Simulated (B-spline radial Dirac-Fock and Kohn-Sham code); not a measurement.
## Run log: Bk⁷⁺

ΔSCF core binding energies without Breit or QED terms, calculated with an atomic code on a B-spline grid. Keys: rel is the Hamiltonian (dirac, or spin-free x2c and nr, where L3 and M5 stand for the whole 2p and 3d shells), method is hf or an exchange,correlation pair (spin-unpolarised, also for the hole states), nuc the nuclear model, radius_factor scales its radius, rmax is the box in bohr, h the logarithmic mesh step, order the B-spline order, points the quadrature points per cell, c_factor scales the speed of light, and damp, ndamp, maxit and tol steer the iteration. The run stops when the commutator error falls below 10·tol·max(1, Z/10), or the numerical noise floor, and the energy has settled to about 1e-8 Ha; the virial ratio is −V/T.

Input (task.json):

```json
{"items": [{"Z": 97, "q": 7, "cfg": [[1, 0, 2], [2, 0, 2], [2, 1, 6], [3, 0, 2], [3, 1, 6], [3, 2, 10], [4, 0, 2], [4, 1, 6], [4, 2, 10], [4, 3, 14], [5, 0, 2], [5, 1, 6], [5, 2, 10], [5, 3, 4], [6, 0, 2], [6, 1, 6]], "A": 247, "rrms": 5.8153, "do": "settings", "holes": ["K", "L3", "M5"],
  "settings": [{"rel": "dirac", "method": "hf", "nuc": "fermi", "radius_factor": 1.0, "rmax": 45.0, "h": 0.3, "order": 9, "points": 10, "c_factor": 1.0, "maxit": 60, "damp": 0.5, "ndamp": 3, "tol": 1e-08}]}]}
```

Command: `python xray2_run.py task.json out`

Ground-state iterations:

```
iter   energy (Ha)        error
   1   -32151.99290981  4.60e+00
   2   -32169.37643806  5.88e-01
   3   -32172.71580566  1.68e-01
   4   -32173.00480113  5.86e-02
   5   -32173.03790117  2.21e-02
   6   -32173.04161435  5.04e-03
   7   -32173.04195860  4.27e-04
   8   -32173.04196048  1.07e-04
   9   -32173.04196057  2.11e-06
  10   -32173.04196057  2.97e-07
```

The ground state converged in 10 iterations, with total energy -32173.04196 Ha, virial ratio 1.79352 and highest orbital energy -109.99 eV. ΔSCF binding energies: K (1s) 132554.8 eV, L3 (2p3/2) 19623.4 eV, M5 (3d5/2) 4257.3 eV.
